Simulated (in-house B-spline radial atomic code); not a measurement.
Inner levels of protactinium as electrons are removed. A shift is the extra binding of the orbital against the neutral atom ([Rn] 5f5/2(2) 6d3/2(1) 7s2). The density at the nucleus is averaged over the nuclear charge. Computed with an all-electron radial atomic-structure program (B-spline basis): Dirac-Hartree-Fock, jj configuration that fills j = l - 1/2 first, finite nuclei.

A number in brackets counts the electrons of a j subshell.

```tsv
ion	configuration	shift of 4f7/2 (eV)	shift of 4p3/2 (eV)	shift of 4p1/2 (eV)	radius of 4f7/2 (bohr)	radius of 4p3/2 (bohr)	radius of 4p1/2 (bohr)	Σ<r²> (bohr²)	change of density at nucleus (bohr⁻³)
Pa15+	[Xe] 4f14 5d3/2(4) 5d5/2(4)	259.06	258.85	259.73	0.36206	0.3585	0.32393	16.36	-1814.93
Pa16+	[Xe] 4f14 5d3/2(4) 5d5/2(3)	289.63	289.47	290.69	0.36142	0.35835	0.32382	15.336	-1599.26
Pa17+	[Xe] 4f14 5d3/2(4) 5d5/2(2)	320.84	320.74	322.32	0.36075	0.35818	0.32369	14.356	-1372.89
Pa18+	[Xe] 4f14 5d3/2(4) 5d5/2(1)	352.68	352.62	354.59	0.36005	0.35799	0.32355	13.418	-1135.33
Pa19+	[Xe] 4f14 5d3/2(4)	?	?	?	?	?	?	?	?
Pa20+	[Xe] 4f14 5d3/2(3)	?	?	?	?	?	?	?	?
Pa21+	[Xe] 4f14 5d3/2(2)	453.34	453.34	455.62	0.35786	0.35729	0.32318	10.874	-320.19
Pa22+	[Xe] 4f14 5d3/2(1)	488.35	488.34	490.58	0.35708	0.35702	0.32305	10.098	-20.54
Pa23+	[Xe] 4f14	?	?	?	?	?	?	?	?
Pa24+	[Kr] 4d10 4f14 5s2 5p1/2(2) 5p3/2(3)	561.42	560.91	564.01	0.35529	0.35691	0.32272	8.6955	681.95
```

Problem. Fill in the row of Pa19+.

Solution. shift of 4f7/2 (eV): 385.14; shift of 4p3/2 (eV): 385.13; shift of 4p1/2 (eV): 387.5; radius of 4f7/2 (bohr): 0.35932; radius of 4p3/2 (bohr): 0.35779; radius of 4p1/2 (bohr): 0.32341; Σ<r²> (bohr²): 12.517; change of density at nucleus (bohr⁻³): -887.04.

Problem. Fill in the row of Pa20+.

Solution. shift of 4f7/2 (eV): 418.94; shift of 4p3/2 (eV): 418.94; shift of 4p1/2 (eV): 421.26; radius of 4f7/2 (bohr): 0.3586; radius of 4p3/2 (bohr): 0.35755; radius of 4p1/2 (bohr): 0.3233; Σ<r²> (bohr²): 11.68; change of density at nucleus (bohr⁻³): -609.04.

Problem. Fill in the row of Pa23+.

Solution. shift of 4f7/2 (eV): 523.94; shift of 4p3/2 (eV): 523.93; shift of 4p1/2 (eV): 526.13; radius of 4f7/2 (bohr): 0.35627; radius of 4p3/2 (bohr): 0.35673; radius of 4p1/2 (bohr): 0.32292; Σ<r²> (bohr²): 9.35; change of density at nucleus (bohr⁻³): 290.25.

Time and hardware: 11 timed runs behind this needed 0.74 to 1.9 s of wall time each (median 1.1 s), on one thread (processor not recorded).
